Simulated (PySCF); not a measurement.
Match each property card to its molecule.

Structures:
1. `C=PP(C)C`
2. `CCCCC(=O)OC`
3. `F/C=C/C(F)F`
4. `C=Cc1nncc(C)c1[SiH3]`

Card P (geometry GFN2-xTB):
* Rotational constants A, B, C: 5.010, 2.056, 1.834 GHz
* Static isotropic polarisability (wB97X-D/def2-SVPD): 91.8 au
* HOMO energy (wB97X-D/def2-SVPD): -8.19 eV
* Isotropic shieldings of nuclei other than C and H, by class (GIAO PBE0/pcSseg-1): -61 (1 P), 366 (1 P) ppm
* Dipole moment (wB97X-D/def2-SVPD): 0.63 D

Card Q (geometry PBE0-D3(BJ)/def2-SVP):
- Rotational constants A, B, C: 8.542, 1.881, 1.630 GHz
- Static isotropic polarisability (CAM-B3LYP/def2-SVPD): 40.3 au
- Isotropic shieldings of nuclei other than C and H, by class (GIAO PBE/pcSseg-2): 272 (1 F), 291 (2 F) ppm
- Lowest triplet excitation (Tamm–Dancoff) (TDA CAM-B3LYP/def2-SVPD): 4.37 eV
- 13C chemical shifts (computed TMS as zero) by class (GIAO PBE/pcSseg-2): 167.5 (1 C), 123.5 (1 C), 114.9 (1 C) ppm
- Largest of the computed one-bond spin–spin couplings (means over like bonds) (B3LYP/pcJ-1): 19F–13C -349.6, 19F–13C -302.3 (×2), 13C–1H +208.7, 13C–1H +189.7, 13C–1H +169.4, 13C–13C +98.9, 13C–13C +64.7 Hz

Card R (geometry PBE0-D3(BJ)/def2-SVP):
* Rotational constants A, B, C: 1.458, 1.119, 0.641 GHz
* Static isotropic polarisability (CAM-B3LYP/def2-SVPD): 126.1 au
* HOMO energy (CAM-B3LYP/def2-SVPD): -8.01 eV
* Lowest triplet excitation (Tamm–Dancoff) (TDA CAM-B3LYP/def2-SVPD): 2.73 eV
* Vertical ionisation energy (ΔSCF CAM-B3LYP/def2-SVPD): 8.49 eV
* 13C chemical shifts (computed TMS as zero) by class (GIAO CAM-B3LYP/pcSseg-1): 166.4 (1 C), 158.7 (1 C), 150.2 (1 C), 142.4 (1 C), 135.1 (1 C), 130.8 (1 C), 22.7 (1 C) ppm

Card S (geometry PBE0-D3(BJ)/def2-SVP):
- Rotational constants A, B, C: 5.134, 0.903, 0.848 GHz
- Static isotropic polarisability (B3LYP/def2-SVPD): 82.2 au
- Lowest triplet excitation (Tamm–Dancoff) (TDA B3LYP/def2-SVPD): 5.38 eV
- Point group: C1
- Strongest line among the 10 lowest singlet transitions (TDDFT B3LYP/def2-SVPD): S3 at 7.77 eV (160 nm, f = 0.069)

All species are isolated and taken at one optimised geometry, non-relativistic unless stated; the electronic structure was computed with PySCF and density fitting. NMR classes are plain means over equivalent atoms (diastereotopic ones count apart unless rotation or inversion swaps them), as if these changed places fast.

Problem. Which card belongs to which structure?

Solution. P = 1, Q = 3, R = 4, S = 2. What ties each card to its structure:
- 1 (card P), C3H8P2, monoisotopic mass 106.0 u, 5 heavy atoms: an asymmetric top with C = 1.834 GHz, the highest such constant on the cards; polarisability 91.8 au for 56 electrons; dipole 0.63 D.
- 2 (card S), C6H12O2, monoisotopic mass 116.1 u, 8 heavy atoms: an asymmetric top with C = 0.848 GHz; polarisability 82.2 au for 64 electrons.
- 3 (card Q), C3H3F3, monoisotopic mass 96.0 u, 6 heavy atoms: 3 C in 3 classes; the least shielded carbon (167.5 ppm) is a vinylic C–F carbon; an asymmetric top with C = 1.630 GHz; polarisability 40.3 au for 48 electrons.
- 4 (card R), C7H10N2Si, monoisotopic mass 150.1 u, 10 heavy atoms: 7 C in 7 classes; the least shielded carbon (166.4 ppm) is a substituted aromatic carbon; an asymmetric top with C = 0.641 GHz, the lowest such constant on the cards; polarisability 126.1 au for 80 electrons.

One-bond C–F couplings are unscaled; at this level they come out some 30 % too large in size.

Time and hardware: 11 timed runs behind this (inputs of 9 to 20 atoms) needed 11 s to 11 min of wall time each (median 50 s), on one thread of Arm Neoverse V1 or Arm Neoverse V2 (where recorded). For example: PBE0/pcSseg-1 NMR shielding (13 atoms), 11 s; B3LYP/pcJ-1 indirect spin-spin coupling (9 atoms), 34 s; CAM-B3LYP/pcSseg-1 NMR shielding (20 atoms), 50 s; TDDFT wB97X-D/def2-SVPD (13 atoms), 57 s; TDDFT CAM-B3LYP/def2-SVPD (2 runs, 9 to 20 atoms), 38 s to 6.4 min each; TDDFT B3LYP/def2-SVPD (20 atoms), 11 min. Each time covers all that its run computed. Some hosts were shared with other jobs, which can slow a run.
